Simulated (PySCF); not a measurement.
Spectroscopy problems

Theoretical values (PySCF): PBE0/pcSseg-1 with gauge-including orbitals, geometry from GFN2-xTB. Relativity neglected, one conformer, in vacuum, rapidly exchanging positions averaged.

Referencing at the same level of theory: $^{1}$H, $^{13}$C vs TMS. Where no couplings were computed, multiplicities follow the n + 1 count of equivalent neighbours, and m marks all less simple cases (inequivalent or close neighbours, rings, F or P nearby). Shifts are as computed. Against solution values, carbons near 30 ppm lie about +3 ppm off and those near 130 ppm about +5 ppm (rms about the fit 2.1 ppm; single classes can miss by 10 ppm). Of 1328 compounds with measured shifts, 309 miss one by over three times the rms of a fit or turn the order of signals round; such compounds aren't used in these exercises. Signals without a measured value on file couldn't be tested in this way; 1H shifts scatter by 0.2 ppm about their fit, and single ones miss by 0.5 ppm.

Question: C$_{6}$H$_{12}$Si. $^{1}$H NMR (300 MHz, computed): δ 4.69 (m, 1H), 4.62 (m, 1H), 1.71 (m, 2H), 1.40 (m, 2H), 1.38 (m, 1H), 0.70 (m, 1H), 0.48 (m, 2H), 0.07 (m, 2H). $^{13}$C{$^{1}$H} NMR (computed): δ 42.1, 26.1, 17.5, 6.4. Identify the compound.

Answer: `C1CC1C1C[SiH2]C1`. The formula gives 2 degrees of unsaturation (2 rings in the answer). 4 carbon signals for 6 carbons: some carbons are equivalent by symmetry or fast rotation. Carbon types of the structure: 2 × CH, 4 × CH2, leaving 2 H on heteroatoms. δC 42.1: sp3 CH in a ring; aliphatic region, no heteroatom directly attached. δC 26.1, 6.4: three-membered-ring carbon; carbons of three-membered rings are unusually shielded. δH 1.38: hydrogen on an sp3 CH in a ring. δH 0.70, 0.48, 0.07: hydrogen on a three-membered-ring carbon; cyclopropane-type protons are shielded by the ring.

The shifts were computed for this structure.

Question: C$_{6}$H$_{7}$N. $^{1}$H NMR (500 MHz, computed): δ 5.41 (s, 2H), 3.18 (m, 2H), 3.16 (m, 2H), 2.81 (m, 1H). $^{13}$C{$^{1}$H} NMR (computed): δ 151.0 (C), 127.6 (C), 117.8 (CH2), 38.4 (CH2), 15.5 (CH). Identify the compound.

Answer: 3-methylenecyclobutanecarbonitrile (C=C1CC(C#N)C1). The formula gives 4 degrees of unsaturation (1 ring in the answer). 5 carbon signals for 6 carbons: some carbons are equivalent by symmetry or fast rotation. Carbon types of the structure: 2 × C, 1 × CH, 3 × CH2, which accounts for all hydrogens. δC 151.0: fully substituted alkene carbon; as expected for a trigonal carbon in a double bond. δC 127.6: nitrile carbon; this is the usual window of a C≡N carbon, which has no attached hydrogen. δC 117.8: terminal =CH2 carbon; as expected for a trigonal carbon in a double bond. δH 5.41: hydrogen on a terminal =CH2 carbon; a vinylic proton, deshielded by the sp2 carbon and the C=C anisotropy.

This is the structure that produced the data.

Question: C$_{6}$H$_{7}$N. $^{1}$H NMR (600 MHz, computed): δ 5.92 (m, 1H), 5.28 (d, 1H), 2.31 (m, 1H), 1.13 (m, 2H), 0.58 (m, 2H). $^{13}$C{$^{1}$H} NMR (computed): δ 169.4 (CH), 121.6 (C), 101.9 (CH), 19.7 (CH), 11.7 (CH2). Identify the compound.

Answer: `N#C/C=C\C1CC1`. Rings plus π bonds: 4 (1 ring in the answer). 5 carbon signals for 6 carbons: some carbons are equivalent by symmetry or fast rotation. Carbon types of the structure: 1 × C, 3 × CH, 2 × CH2, which accounts for all hydrogens. δC 169.4, 101.9: alkene CH. δC 121.6: nitrile carbon; C≡N carbons fall here, among the sp2 signals but without a proton. δC 19.7, 11.7: three-membered-ring carbon; carbons of three-membered rings are unusually shielded. δH 5.92, 5.28: hydrogen on an alkene CH; olefinic region.

This is the structure that produced the data.

Run times: 3 timed runs behind this (PBE0/pcSseg-1 NMR shielding; inputs of 14 to 19 atoms) took 11 to 34 s of wall time each, on one thread of Arm Neoverse V1 or Intel Xeon 6975P-C. The hosts were shared with other jobs.
